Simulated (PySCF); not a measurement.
# `[CH3][W-]1234(<-[N]#[O+])(<-[N]#[O+])<-[cH]5[cH]->1[cH]->2[cH-]->3[cH]->45`, C$_{6}$H$_{8}$N$_{2}$O$_{2}$W: shieldings with and without spin–orbit coupling

Geometry (Å), atoms numbered from 1 in this order:
```xyz
19

W     0.217    0.313   -0.572
C    -0.003    1.309    1.572
C     1.166    0.503    1.597
C     0.766   -0.859    1.464
C    -0.648   -0.883    1.354
C    -1.130    0.448    1.427
H    -0.032    2.394    1.661
H     2.188    0.864    1.708
H     1.426   -1.725    1.451
H    -1.260   -1.775    1.226
H    -2.174    0.756    1.378
N     1.762    0.242   -1.536
O     2.821    0.224   -2.032
N    -0.445    1.675   -1.586
O    -0.881    2.625   -2.111
C    -0.817   -1.309   -1.586
H    -0.435   -2.295   -1.274
H    -0.680   -1.228   -2.674
H    -1.901   -1.286   -1.383
```

[PySCF 2.14.0: GIAO shieldings; PBE0/pcSseg-1 (x2c-TZVPall-2c with s functions decontracted on W), gas phase, Gaussian nuclear model, structure from PBE0-D3(BJ)/def2-SVP]

Equivalent atoms are averaged.

Isotropic shieldings, spin-free X2C:
```csv
atoms,σ (ppm)
W1,3820
O13/O15,-489.9
N12/N14,-351.1
C2/C3/C4/C5/C6,80.7
C16,185.4
H7/H8/H9/H10/H11,25.56
H17/H18/H19,30.67
```

(1) What does spin–orbit coupling add to each value?

(2) How much does spin–orbit coupling lower the total energy, and what happens to the HOMO–LUMO gap?

Results:

(1) 
| atoms | place against the nearest atom past Zn | spin change | σ, full (ppm) |
| --- | --- | --- | --- |
| W1 | itself | +3452 | 7272 |
| O13/O15 | 2 bonds away | +9.6 | -480.3 |
| N12/N14 | bonded | +5.5 | -345.6 |
| C2/C3/C4/C5/C6 | bonded | +0.3 | 81.0 |
| C16 | bonded | +3.3 | 188.7 |
| H7/H8/H9/H10/H11 | 2 bonds away | -0.22 | 25.34 |
| H17/H18/H19 | 2 bonds away | -0.42 | 30.25 |

Spin change: spin–orbit X2C less spin-free X2C; at a heavy nucleus it also holds the spin-dependent field terms, which shield all compounds of the element alike (a few ppm at F already). Among H and C the largest spin change is at C16 (bonded): shielded by 3.3 ppm, so its chemical shift falls against a spin-free estimate.

(2) With screened-nuclear spin–orbit coupling the energy falls by 323.3 eV, nearly all of it in the cores of the heavy atoms; the gap goes from 3.64 to 3.60 eV.

Of two timed runs behind this (inputs of 19 atoms), the shorter needed 4.5 min of wall time and the longer 20 min, on one thread of Arm Neoverse V2. The hosts were shared with other jobs, which can slow a run.
